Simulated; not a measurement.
Values are calculated unless marked as measured or tabulated.
Zn4+, configuration [Ne] 3s1.5 3p6 3d8.5 (fractional occupations, a model configuration).

Level of theory: scalar-relativistic Kohn-Sham, PBE, spin-polarised, spherical densities, finite nucleus; open shells are filled with parallel spins first; Fermi nuclear charge, rms radius 3.9283 fm (a radial shooting solver on a logarithmic mesh with Libxc functionals).

Energy parts (hartree):
| part | energy |
|---|---|
| total | -1789.02524 |
| kinetic | 1817.62319 |
| electron-nucleus | -4248.13505 |
| Hartree | 710.97712 |
| exchange-correlation | -69.49050 |

Orbitals (lengths in bohr, moments of r in powers of bohr; <r^-3> diverges for s and p1/2; r(90%) holds 90 % of the orbital's charge):
orbital,occ.,eigenvalue (hartree),r(90%),<r^2>,<r^-3>
1s up,1,-352.6482,0.0899,0.003405,-
1s down,1,-352.6350,0.0899,0.003405,-
2s up,1,-45.12897,0.350,0.06037,-
2s down,1,-45.07737,0.350,0.06030,-
2p up,3,-39.45751,0.324,0.04821,794.6
2p down,3,-39.41577,0.324,0.04814,795.5
3s up,1,-7.22933,1.00,0.5183,-
3s down,0.5,-7.12254,1.00,0.5213,-
3p up,3,-5.52711,1.06,0.5668,107.5
3p down,3,-5.42377,1.07,0.5719,106.6
3d up,5,-2.75837,1.28,0.7343,11.39
3d down,3.5,-2.66264,1.30,0.7565,11.21
4s up,0,-1.83645,2.67,3.827,-
4s down,0,-1.81267,2.69,3.888,-
4p up,0,-1.45467,3.02,4.860,13.13
4p down,0,-1.43565,3.05,4.949,12.84

The highest occupied level is 3d down at -72.454 eV. The spin density at the nucleus is 84.78 e/bohr^3 (1s 0.51, 2s -1.18, 3s 85.44).

Time and hardware: the run behind this needed 0.22 s of wall time on one thread (processor not recorded).
